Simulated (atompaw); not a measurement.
**Md (Z = 101): PAW (atompaw) pseudisation with PBE, scalar-relativistic reference atom.**

The input file (atompaw 4.2.0.5):

```
Md 101
GGA-PBE scalarrelativistic loggrid 2001 logderivrange -7 5 301
7 7 6 5 0 0
7 0 1
7 1 0
6 2 0
5 3 13
0 0 0
c
c
c
c
c
v
v
c
c
c
c
v
v
c
c
c
v
c
v
3
3.00 2.35 2.45 2.55
n
n
y
0.55
n
y
-0.45
n
custom rrkj gramschmidtortho sinc
4 1 troulliermartins
1.50
3.00
2.15
3.00
3.00
3.00
1.65
1.65
PWSCFOUT
UPFDX 0.0125d0 UPFXMIN -7.d0 UPFZMESH 101.d0
END
```

Command:

```bash
atompaw < Md.input > Md.log
```

The program printed (summary file):

```
Completed calculations for Md (AE)

 Exchange-correlation type: GGA, Perdew-Burke-Ernzerhof

 Radial integration grid is logarithmic
 r0 =   6.9117477E-05 h =   6.9808652E-03   n =      2001 rmax =   8.0000000E+01

 Scalar relativistic calculation

 AEatom converged in  32 iterations
   nz     = 101.00
   delta  =       1.484401097988E-14

 All Electron Orbital energies:
  n  l      occupancy      energy
  1  0      2.0000000E+00 -1.0782227E+04
  2  0      2.0000000E+00 -2.0923010E+03
  3  0      2.0000000E+00 -5.4365951E+02
  4  0      2.0000000E+00 -1.4596384E+02
  5  0      2.0000000E+00 -3.3970654E+01
  6  0      2.0000000E+00 -5.0701075E+00
  7  0      1.0000000E+00 -7.1145730E-01
  2  1      6.0000000E+00 -1.6685153E+03
  3  1      6.0000000E+00 -4.2865454E+02
  4  1      6.0000000E+00 -1.0861805E+02
  5  1      6.0000000E+00 -2.1981443E+01
  6  1      6.0000000E+00 -2.3670838E+00
  7  1      0.0000000E+00 -3.7838563E-01
  3  2      1.0000000E+01 -3.4414881E+02
  4  2      1.0000000E+01 -7.6412294E+01
  5  2      1.0000000E+01 -1.0908041E+01
  6  2      0.0000000E+00 -4.4856303E-01
  4  3      1.4000000E+01 -4.4051322E+01
  5  3      1.3000000E+01 -9.0498793E-01

 Total energy
   Total                    :   -71307.51174461877963

 ---
 Completed calculations for Md (SC)

 Exchange-correlation type: GGA, Perdew-Burke-Ernzerhof

 Radial integration grid is logarithmic
 r0 =   6.9117477E-05 h =   6.9808652E-03   n =      2001 rmax =   8.0000000E+01

 Scalar relativistic calculation

 SCatom converged in   4 iterations
   nz     = 101.00
   delta  =       7.922836868695E-15

 Valence Electron Orbital energies:
  n  l      occupancy      energy
   6  0      2.0000000E+00 -5.0701075E+00
   7  0      1.0000000E+00 -7.1145730E-01
   6  1      6.0000000E+00 -2.3670838E+00
   7  1      0.0000000E+00 -3.7838563E-01
   6  2      0.0000000E+00 -4.4856303E-01
   5  3      1.3000000E+01 -9.0498793E-01

 Total energy
   Total                    :   -71307.51174466990051
   Valence                  :    -1436.98601288945724

 PAW parameters:
       lmax =            3
         rc =    3.0071652686325350
        irc =         1531
   rc_shape =    2.3552837770215569
    rc_vloc =    2.4560334135479653
    rc_core =    2.5610925908161875
   Vloc: Norm-conserving Troullier-Martins with l= 4;e=   1.0000E+00
   Projector type: RRKJ pseudization + Gram-Schmidt ortho.
   Sinc^2 compensation charge shape zeroed at   2.3553E+00

 Number of basis functions     8
 No.   n  nodes  l      Energy         Cp coeff         Occ
  1    6    5    0   -0.5070108E+01  0.1000000E+01  0.2000000E+01
  2    7    6    0   -0.7114573E+00  0.4920757E+00  0.1000000E+01
  3    6    4    1   -0.2367084E+01  0.1000000E+01  0.6000000E+01
  4    7    5    1   -0.3783856E+00  0.1178264E+01  0.0000000E+00
  5    6    3    2   -0.4485630E+00  0.1000000E+01  0.0000000E+00
  6  999    4    2    0.5500000E+00 -0.1591332E+00  0.0000000E+00
  7    5    1    3   -0.9049879E+00  0.1000000E+01  0.1300000E+02
  8  999    2    3   -0.4500000E+00  0.1393009E-02  0.0000000E+00

 Eigenvalues of overlap operator (in the basis of projectors):
    1        2.93942749E-02
    2        1.62346658E-01
    3        4.68485144E-01
    4        4.87582269E+00
    5        9.77029134E+00
    6        1.94624134E+01
    7        2.38196601E+02
    8        5.71304902E+02

 Orbital leakage outside PAW augmentation regions
   orb  is_core?  %out_of_sphere
   1 0    T           0.00
   2 0    T           0.00
   3 0    T           0.00
   4 0    T           0.00
   5 0    T           0.00
   6 0    F           0.08
   7 0    F          61.54
   2 1    T           0.00
   3 1    T          -0.00
   4 1    T          -0.00
   5 1    T           0.00
   6 1    F           1.80
   7 1    F          90.46
   3 2    T           0.00
   4 2    T          -0.00
   5 2    T           0.00
   6 2    F          43.74
   4 3    T           0.00
   5 3    F           0.86

 Summary of PAW energies
   Total valence energy     :  -1436.98463955615102
   Smooth energy            :     35.59913774214194
   One center               :  -1472.58377729829294
   Smooth kinetic           :     89.53064581811583
   Vloc energy              :    -39.11472483707149
   Smooth exch-corr         :    -23.07141700481160
   One-center xc            :  -1099.63646626749642
```

The run took about 12 s on one core of a shared server CPU.
